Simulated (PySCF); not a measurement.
F2La, doublet, geometry from GFN2-xTB (such geometries of metal compounds can be far from the true shape) (the multiplicity is a formal guess) (core potentials on La). Base run: PySCF with PBE/def2-SVP.

The PySCF input:
```python
from pyscf import gto, scf, dft

mol = gto.Mole()
mol.atom = '''
    La    0.351199    0.238831    0.074804
    F    -1.586339    0.283622   -1.330704
    F    -0.637918   -1.796216    0.856946
'''
mol.basis = 'def2-svp'
mol.ecp = {'La': 'def2-svp'}
mol.charge = 0
mol.spin = 1
mol.verbose = 4
mol.build()

mf = dft.UKS(mol)
mf.xc = 'pbe'
mf.kernel()
```

The base run was repeated with changes; each row names its change, and settings that it needs were set with it.

```
change                                                           ΔE vs base (kcal/mol)  <S^2>  SCF cycles        outcome
---------------------------------------------------------------  ---------------------  -----  ----------  -------------
base                                                                             0.000  0.752          12      converged
charge = 0; multiplicity = 4                                                         -      -          31  not converged
charge = -1; multiplicity = 1                                                   -28.93  0.000          12      converged
charge = 0; multiplicity = 6                                                     299.9  8.753          40      converged
charge = 1; multiplicity = 3                                                     238.7  2.005          17      converged
charge = 1; multiplicity = 3; reference = restricted open-shell                      -      -          50  not converged
charge = 2; multiplicity = 2                                                     512.8  0.759          17      converged
charge = 1; multiplicity = 1                                                       ___  0.000          11      converged
reference = restricted open-shell                                                0.180  0.750          15      converged
```

### Question
Complete the blanks.

### Answer

- charge = 1; multiplicity = 1, ΔE vs base (kcal/mol): 147.0

Open shells are given as the SCF converged; they aren't shown to be the lowest states, and a large step between rows can be another state.

All states are at the same geometry, so the differences are vertical. Another spin state of an ion may lie lower. Anions depend strongly on diffuse functions, and one that lies above the neutral species isn't bound at this level. A row whose <S^2> is well above S(S+1) is a mixture of spin states.
